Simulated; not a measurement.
All-electron atom: Lv I in [Rn] 5f14 6d9.75 7s2 7p4 7d0.25 (fractional occupations, a model configuration). Calculated with a radial shooting solver on a logarithmic mesh with Libxc functionals: scalar-relativistic Kohn-Sham, LDA (Slater exchange, Perdew-Zunger correlation), spin-polarised, spherical densities, point nucleus; open shells are filled with parallel spins first (spin-orbit coupling, left out, can overturn this in heavy ions).

Unscreened Slater integrals over Kohn-Sham orbitals (cm^-1). They are taken over the spin-up orbitals. Empty in this configuration: 6f.

integral      value
F0(7d,7d)     10931
F2(7d,7d)    5319.4
F4(7d,7d)    3413.0
F0(7d,7p)     15231
F2(7d,7p)    1747.9
G1(7d,7p)    913.10
G3(7d,7p)    558.03
F0(7d,7s)     15322
G2(7d,7s)    122.31
F0(7d,6d)     15357
F2(7d,6d)    552.84
F4(7d,6d)    133.33
G0(7d,6d)    53.125
G2(7d,6d)    67.755
G4(7d,6d)    56.101
F0(7d,6f)    8206.1
F2(7d,6f)    3770.2
F4(7d,6f)    2358.7
G1(7d,6f)    4133.9
G3(7d,6f)    2593.7
G5(7d,6f)    1849.3
F0(7p,7p)     67729
F2(7p,7p)     36709
F0(7p,7s)     78865
G1(7p,7s)     36546
F0(7p,6d)     83163
F2(7p,6d)     28033
G1(7p,6d)     11510
G3(7p,6d)    9435.2
F0(7p,6f)    8711.6
F2(7p,6f)    185.88
G2(7p,6f)    1.6623
G4(7p,6f)    1.0461
F0(7s,7s)    102550
F0(7s,6d)    115500
G2(7s,6d)     39188
F0(7s,6f)    8711.7
G3(7s,6f)   0.20087
F0(6d,6d)    141040
F2(6d,6d)     75806
F4(6d,6d)     51378
F0(6d,6f)    8711.7
F2(6d,6f)    42.878
F4(6d,6f)   0.69503
G1(6d,6f)   0.12536
G3(6d,6f)  0.072418
G5(6d,6f)  0.049953
F0(6f,6f)    7187.6
F2(6f,6f)    4231.9
F4(6f,6f)    2893.9
F6(6f,6f)    2166.4

Derived for the open shells (J is the average intra-shell exchange parameter used in DFT+U). 6d: Racah B = F2/49 - 5 F4/441 = 964.6 cm^-1, C = 35 F4/441 = 4078 cm^-1, C/B = 4.23, F4/F2 = 0.678, J = (F2 + F4)/14 = 9085 cm^-1. 7p: J = F2/5 = 7342 cm^-1. 7d: Racah B = F2/49 - 5 F4/441 = 69.86 cm^-1, C = 35 F4/441 = 270.9 cm^-1, C/B = 3.88, F4/F2 = 0.642, J = (F2 + F4)/14 = 623.7 cm^-1.

Run time: the run behind this took 0.57 s on one thread (processor not recorded).
